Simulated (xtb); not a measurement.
xtb input (GFN2-xTB):

```bash
xtb mol.xyz --gfn 2 --sp --chrg -1 --uhf 1
```
mol.xyz:
```
5

Zn     0.00261532     0.30952722     0.06880012
O      1.25801366    -0.35889392    -1.22220738
H      1.76755228     0.40700812    -1.50771618
O     -1.26799587    -0.82251379     0.95961016
H     -1.76615436    -0.24156291     1.54449049
```

Output:

```
-----------------------------------------------------------
     |                   =====================                   |
     |                           x T B                           |
     |                   =====================                   |
     |                         S. Grimme                         |
     |          Mulliken Center for Theoretical Chemistry        |
     |                    University of Bonn                     |
      -----------------------------------------------------------

   xtb is free software: you can redistribute it and/or modify it under
   the terms of the GNU Lesser General Public License as published by
   the Free Software Foundation, either version 3 of the License, or
   (at your option) any later version.

   xtb is distributed in the hope that it will be useful,
   but WITHOUT ANY WARRANTY; without even the implied warranty of
   MERCHANTABILITY or FITNESS FOR A PARTICULAR PURPOSE.  See the
   GNU Lesser General Public License for more details.

   Cite this work as:
   * C. Bannwarth, E. Caldeweyher, S. Ehlert, A. Hansen, P. Pracht,
     J. Seibert, S. Spicher, S. Grimme, WIREs Comput. Mol. Sci., 2020, 11,
     e01493. DOI: 10.1002/wcms.1493

   for GFN2-xTB:
   * C. Bannwarth, S. Ehlert and S. Grimme., J. Chem. Theory Comput., 2019,
     15, 1652-1671. DOI: 10.1021/acs.jctc.8b01176
   for GFN1-xTB:
   * S. Grimme, C. Bannwarth, P. Shushkov, J. Chem. Theory Comput., 2017,
     13, 1989-2009. DOI: 10.1021/acs.jctc.7b00118
   for GFN0-xTB:
   * P. Pracht, E. Caldeweyher, S. Ehlert, S. Grimme, ChemRxiv, 2019, preprint.
     DOI: 10.26434/chemrxiv.8326202.v1
   for GFN-FF:
   * S. Spicher and S. Grimme, Angew. Chem. Int. Ed., 2020, 59, 15665-15673.
     DOI: 10.1002/anie.202004239

   for ALPB and GBSA implicit solvation:
   * S. Ehlert, M. Stahn, S. Spicher, S. Grimme, J. Chem. Theory Comput.,
     2021, 17, 4250-4261. DOI: 10.1021/acs.jctc.1c00471

   for ddCOSMO and CPCM-X implicit solvation:
   * M. Stahn, S. Ehlert, S. Grimme, J. Phys. Chem. A,
     2023, XX, XXXX-XXXX. DOI: 10.1021/acs.jpca.3c04382

   for DFT-D4:
   * E. Caldeweyher, C. Bannwarth and S. Grimme, J. Chem. Phys., 2017,
     147, 034112. DOI: 10.1063/1.4993215
   * E. Caldeweyher, S. Ehlert, A. Hansen, H. Neugebauer, S. Spicher,
     C. Bannwarth and S. Grimme, J. Chem. Phys., 2019, 150, 154122.
     DOI: 10.1063/1.5090222
   * E. Caldeweyher, J.-M. Mewes, S. Ehlert and S. Grimme, Phys. Chem. Chem. Phys.
     2020, 22, 8499-8512. DOI: 10.1039/D0CP00502A

   for sTDA-xTB:
   * S. Grimme and C. Bannwarth, J. Chem. Phys., 2016, 145, 054103.
     DOI: 10.1063/1.4959605

   in the mass-spec context:
   * V. Asgeirsson, C. Bauer and S. Grimme, Chem. Sci., 2017, 8, 4879.
[...]
         7        2.0000           -0.1689090              -4.5962
         8        2.0000           -0.1637356              -4.4555
         9        1.0000           -0.0308226              -0.8387 (HOMO)
        10                          0.1927847               5.2459 (LUMO)
        11                          0.2991307               8.1398
        12                          0.3165985               8.6151
        13                          0.4414655              12.0129
        14                          0.7902956              21.5050
      -------------------------------------------------------------
                  HL-Gap            0.2236074 Eh            6.0847 eV
             Fermi-level           -0.0081490 Eh           -0.2217 eV

 SCC (total)                   0 d,  0 h,  0 min,  0.003 sec
 SCC setup                      ...        0 min,  0.000 sec (  5.510%)
 Dispersion                     ...        0 min,  0.000 sec (  1.385%)
 classical contributions        ...        0 min,  0.000 sec (  0.826%)
 integral evaluation            ...        0 min,  0.000 sec ( 12.720%)
 iterations                     ...        0 min,  0.002 sec ( 57.332%)
 molecular gradient             ...        0 min,  0.001 sec ( 16.931%)
 printout                       ...        0 min,  0.000 sec (  4.882%)

         :::::::::::::::::::::::::::::::::::::::::::::::::::::
         ::                     SUMMARY                     ::
         :::::::::::::::::::::::::::::::::::::::::::::::::::::
         :: total energy              -9.854717880102 Eh    ::
         :: gradient norm              0.035693529816 Eh/a0 ::
         :: HOMO-LUMO gap              6.084665925980 eV    ::
         ::.................................................::
         :: SCC energy                -9.888415397104 Eh    ::
         :: -> isotropic ES            0.269692991843 Eh    ::
         :: -> anisotropic ES         -0.010017335577 Eh    ::
         :: -> anisotropic XC         -0.001731570286 Eh    ::
         :: -> dispersion             -0.001648953095 Eh    ::
         :: repulsion energy           0.033697517002 Eh    ::
         :: add. restraining           0.000000000000 Eh    ::
         :: total charge              -1.000000000000 e     ::
         :::::::::::::::::::::::::::::::::::::::::::::::::::::

           -------------------------------------------------
          |                Property Printout                |
           -------------------------------------------------

    * Orbital Energies and Occupations

         #    Occupation            Energy/Eh            Energy/eV
      -------------------------------------------------------------
         1        2.0000           -0.4095280             -11.1438
         2        2.0000           -0.4080352             -11.1032
         3        2.0000           -0.2845532              -7.7431
         4        2.0000           -0.2698779              -7.3438
         5        2.0000           -0.2142558              -5.8302
         6        2.0000           -0.1769736              -4.8157
         7        2.0000           -0.1689090              -4.5962
         8        2.0000           -0.1637356              -4.4555
         9        1.0000           -0.0308226              -0.8387 (HOMO)
        10                          0.1927847               5.2459 (LUMO)
        11                          0.2991307               8.1398
        12                          0.3165985               8.6151
        13                          0.4414655              12.0129
        14                          0.7902956              21.5050
      -------------------------------------------------------------
Note: The following floating-point exceptions are signalling: IEEE_UNDERFLOW_FLAG IEEE_DENORMAL
normal termination of xtb
                  HL-Gap            0.2236074 Eh            6.0847 eV
             Fermi-level           -0.0081490 Eh           -0.2217 eV

     #   Z          covCN         q      C6AA      α(0)
     1  30 Zn       1.423     0.144   123.658    21.723
     2   8 O        1.514    -0.745    29.026     7.266
     3   1 H        0.808     0.173     1.270     1.770
     4   8 O        1.514    -0.745    29.026     7.266
     5   1 H        0.808     0.173     1.270     1.770

 Mol. C6AA /au·bohr⁶  :        567.451564
 Mol. C8AA /au·bohr⁸  :      23256.860900
 Mol. α(0) /au        :         39.794480

Wiberg/Mayer (AO) data.
largest (>0.10) Wiberg bond orders for each atom

 ---------------------------------------------------------------------------
     #   Z sym  total        # sym  WBO       # sym  WBO       # sym  WBO
 ---------------------------------------------------------------------------
     1  30 Zn   1.340 --     4 O    0.654     2 O    0.654
     2   8 O    1.684 --     3 H    0.953     1 Zn   0.654
     3   1 H    0.970 --     2 O    0.953
     4   8 O    1.684 --     5 H    0.953     1 Zn   0.654
     5   1 H    0.970 --     4 O    0.953
 ---------------------------------------------------------------------------

Topologies differ in total number of bonds
Writing topology from bond orders to xtbtopo.mol

molecular dipole:
                 x           y           z       tot (Debye)
 q only:        0.015       1.800       0.400
   full:        0.014       1.638       0.364       4.264
molecular quadrupole (traceless):
                xx          xy          yy          xz          yz          zz
 q only:       -1.884      -1.299       2.136       5.999       0.503      -0.252
  q+dip:       -1.071      -1.205       0.740       5.490       0.044       0.331
   full:       -0.653      -1.141       0.037       5.159      -0.183       0.615

           -------------------------------------------------
          | TOTAL ENERGY               -9.854717880102 Eh   |
          | GRADIENT NORM               0.035693529816 Eh/α |
          | HOMO-LUMO GAP               6.084665925980 eV   |
           -------------------------------------------------

------------------------------------------------------------------------
------------------------------------------------------------------------
 total:
 SCF:
```
